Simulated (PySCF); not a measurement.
A species of formula C7H9Cl has this rotational fingerprint, computed with CAM-B3LYP/def2-SVPD in PySCF (dipole) on a GFN2-xTB geometry, gas phase:

* Rotational constants: A = 1931, B = 1365, C = 1202 MHz
* Dipole components: |μa| = 1.41 D, |μb| = 1.10 D, |μc| = 0.38 D
* Inertial defect: -211.37 u·Å²
* κ: -0.55

Question: Which candidate fits, each taken in the one conformer that was computed?
A. `[CH3:1][CH2:2][C:3]1=[CH:4][C:5]([Cl:6])=[CH:7][CH2:8]1` with C1–C2–C3–C4 108°
B. `[CH3:1][C@@H:2]1[CH2:3][CH:4]=[CH:5][CH:6]=[C:7]1[Cl:8]` with C1–C2–C3–C4 -79°, C2–C3–C4–C5 -29°, C4–C5–C6–C7 12°, C1–C2–C7–C6 90°
C. `[Cl:1][CH2:2][C:3]1=[CH:4][CH:5]=[CH:6][CH2:7][CH2:8]1` with Cl1–C2–C3–C4 -108°, C3–C4–C5–C6 14°, C5–C6–C7–C8 -31°, C6–C7–C8–C3 45°, C2–C3–C8–C7 152°
D. `[CH2:1]=[CH:2][C:3](=[CH2:4])/[C:5]([CH3:6])=[CH:7]\[Cl:8]` with C1–C2–C3–C4 -179°, C2–C3–C5–C6 94°

Answer: D. It is C=CC(=C)/C(C)=C\Cl, an asymmetric top, point group C1. The candidates at the same level (rigid rotor, commonest isotopes):

```json
{"SMILES": "CCC1=CC(Cl)=CC1", "A (MHz)": "4683", "B (MHz)": "847.5", "C (MHz)": "763.0", "μa (D)": "2.47", "μb (D)": "0.73", "μc (D)": "0.18", "Δ (u·Å²)": "-41.84", "point group": "C1", "rotor": "near-prolate asymmetric top"}
{"SMILES": "C[C@@H]1CC=CC=C1Cl", "A (MHz)": "2860", "B (MHz)": "1380", "C (MHz)": "1083", "μa (D)": "1.75", "μb (D)": "0.40", "μc (D)": "0.08", "Δ (u·Å²)": "-76.47", "point group": "C1", "rotor": "asymmetric top"}
{"SMILES": "C=CC(=C)/C(C)=C\\Cl", "A (MHz)": "1931", "B (MHz)": "1365", "C (MHz)": "1202", "μa (D)": "1.41", "μb (D)": "1.10", "μc (D)": "0.38", "Δ (u·Å²)": "-211.37", "point group": "C1", "rotor": "asymmetric top"}
{"SMILES": "ClCC1=CC=CCC1", "A (MHz)": "4006", "B (MHz)": "971.4", "C (MHz)": "862.3", "μa (D)": "1.77", "μb (D)": "0.01", "μc (D)": "1.27", "Δ (u·Å²)": "-60.35", "point group": "C1", "rotor": "near-prolate asymmetric top"}
```

`CCC1=CC(Cl)=CC1` has A 143 % too high; `C[C@@H]1CC=CC=C1Cl` has A 48 % too high; `ClCC1=CC=CCC1` has A 107 % too high. No structure here is proved a minimum.

Timing: 4 timed runs behind this (TDDFT CAM-B3LYP/def2-SVPD; inputs of 17 atoms) needed 53 to 91 s of wall time each, on one thread of Arm Neoverse N1 or Arm Neoverse V2 (where recorded). Some hosts were shared with other jobs, which can slow a run.
